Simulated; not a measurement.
Isolated molecules relaxed with PBE0-D4/def2-TZVP; ΔE leaves out vibrations. CCSD(T)/CBS adds triple-zeta CCSD(T) − MP2 to the extrapolated MP2 energy (def2 sets, frozen cores). This one scheme is used for every species. DFT in def2-TZVPP. B3LYP here is the variant with VWN-RPA as its local correlation; programs differ in this. HSE06 is defined as in plane-wave codes. Each species was taken in one conformer, which may not be the lowest.

Reaction (formal hydrolysis of the Si–N bond): `C[Si](N)([SiH3])Cl` + H₂O → `C[Si](O)([SiH3])Cl` + NH₃

```tsv
level	ΔE (kJ/mol)	difference from CCSD(T)/CBS
LDA (SPW92)	-35.8	1.7
PBE-D4	-36.3	1.2
revPBE-D4	-34.2	3.3
BLYP-D4	-40.0	-2.5
r2SCAN-D4	-41.3	-3.8
B97M-V	-44.6	-7.1
PBE0-D4	-36.2	1.3
B3LYP-D4	-40.2	-2.7
r2SCANh-D4	-40.8	-3.3
r2SCAN0-D4	-40.1	-2.6
HSE06-D4	-36.2	1.3
BHLYP-D4	-41.7	-4.2
CAM-B3LYP-D4	-42.0	-4.5
ωB97X-V	-40.7	-3.2
ωB97M-V	-39.9	-2.4
PBE-QIDH	-38.5	-1.0
revPBE	-39.8	-2.3
BLYP	-45.0	-7.5
r2SCAN	-42.1	-4.6
B3LYP	-44.1	-6.6
r2SCANh	-41.6	-4.1
r2SCAN0	-41.0	-3.5
HSE06	-38.4	-0.9
BHLYP	-45.0	-7.5
CAM-B3LYP	-44.3	-6.8
LC-ωPBE	-38.9	-1.4
RPA@PBE/def2-TZVPP	-40.6	-3.1
HF/def2-SVP	-40.0	-2.5
CCSD/def2-SVP	-36.9	0.6
CCSD(T)/def2-SVP	-36.5	1.0
HF/def2-TZVPP	-48.0	-10.5
MP2/def2-TZVPP	-38.5	-1.0
SCS-MP2/def2-TZVPP	-41.0	-3.5
CCSD/def2-TZVPP	-40.8	-3.3
CCSD(T)/def2-TZVPP	-39.9	-2.4
HF/def2-QZVPP	-47.9	-10.4
MP2/def2-QZVPP	-37.1	0.4
SCS-MP2/def2-QZVPP	-39.6	-2.1
HF/CBS(def2)	-47.9	-10.4
CCSD/CBS(def2)	-38.4	-0.9
CCSD(T)/CBS	-37.5	0
```

What do rigid-rotor, harmonic-oscillator terms from PBE0-D4/def2-TZVP frequencies (298.15 K, 1 bar) make of the CCSD(T)/CBS value? (Best estimate.)

Computed: ΔZPE = +1.8 kJ/mol, ΔH = -36.3 kJ/mol, ΔS = 1 J/(mol·K), ΔG = -36.5 kJ/mol.

Largest T1 diagnostic among the species: 0.011.

In def2-TZVPP, CCSD(T) changes the Hartree–Fock value by +8.1 kJ/mol (the triples alone add +0.9 kJ/mol) and MP2 changes it by +9.4 kJ/mol. The D4 term adds +4.0 kJ/mol with B3LYP and +2.2 kJ/mol with PBE0; it sums over pairs of atoms, weighted by their polarisabilities, and B3LYP, whose exchange is more repulsive, gets the larger term.

CCSD(T)/CBS has its own doubt, a few kJ/mol and more with outer-core shells, so smaller differences from it don't rank the levels.

Wall times of runs on species here (3 to 13 atoms): BLYP-D4/def2-TZVPP single point (4 runs), 0.2 to 2.8 s each; PBE0-D4/def2-TZVPP single point (4 runs), 0.2 to 4.7 s each; r2SCAN-D4/def2-TZVPP single point (4 runs), 0.45 to 7 s each; B3LYP-D4/def2-TZVPP single point (4 runs), 0.25 to 7.5 s each; wB97M-V/def2-TZVPP single point (4 runs), 0.55 to 17 s each; PBE0-D4/def2-TZVP vibrational analysis (4 runs), 0.8 s to 3.6 min each. They ran on 2 to 4 threads of various AMD EPYC, Arm Neoverse and Intel Xeon processors (where recorded). Some hosts were shared, so the times are rough. The program was a development build.
